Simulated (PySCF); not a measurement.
The numbers below are computed, except where a source is named.
SiGeH3ClOF

SiGeH3ClOF is a small molecule (built as: Si site whose three back bonds go to GeH3, F, Cl; end group O), neutral, doublet. The structure, one conformer, was relaxed in the gas phase by PBE0-D3(BJ)/def2-SVP. No frequency run checks that it is a minimum.

SMILES: [O][Si](F)(Cl)[GeH3]

```xyz
8

Si    0.278    1.137    0.367
Ge   -0.304   -1.135   -0.276
F     1.215    1.210    1.675
Cl    1.277    2.153   -1.095
O    -1.298    1.304    0.523
H    -1.118   -1.794    0.839
H    -1.060   -1.060   -1.604
H     1.057   -1.845   -0.457
```
(Å; atoms numbered from 1)

EPR values by unrestricted B3LYP, IGLO-III on Cl F O Si, def2-TZVP-core on Ge, pcH-1 on H (-core: s and p functions uncontracted, three tight s functions added).

**Question.** Predict g and the largest hyperfine couplings. Where does the spin sit?

**Answer.** g = 2.0034, 2.0093, 2.0133. The spin sits on O5 (57 %, bonded to 1 Si) by Mulliken populations.
| atom | isotope | isotropic (MHz) | dipolar, principal values (MHz) |
| --- | --- | --- | --- |
| O5 | 17O | -27.3 | -173.5, 85.7, 87.7 |
| H8 | 1H | 145.5 | -3.5, 1.0, 2.5 |
| F3 | 19F | 68.4 | -34.9, -33.2, 68.0 |
| Si1 | 29Si | -55.9 | -22.4, 10.0, 12.4 |
| Ge2 | 73Ge | -42.4 | -23.6, 10.8, 12.8 |
| Cl4 | 35Cl | 10.4 | -9.0, -8.4, 17.4 |

**Question.** How do the isotropic couplings move with BHandHLYP?

**Answer.** O5 -27.3 to -46.7 MHz, H8 145.5 to 127.9 MHz, F3 68.4 to 64.6 MHz, Si1 -55.9 to -13.8 MHz.

Hyperfine couplings lack scalar relativity, which matters from Cu on.

Timing: of two timed runs behind this (inputs of 8 atoms), the shorter took 2.8 min of wall time and the longer 2.9 min, on one thread of Arm Neoverse V2. The hosts were shared with other jobs.
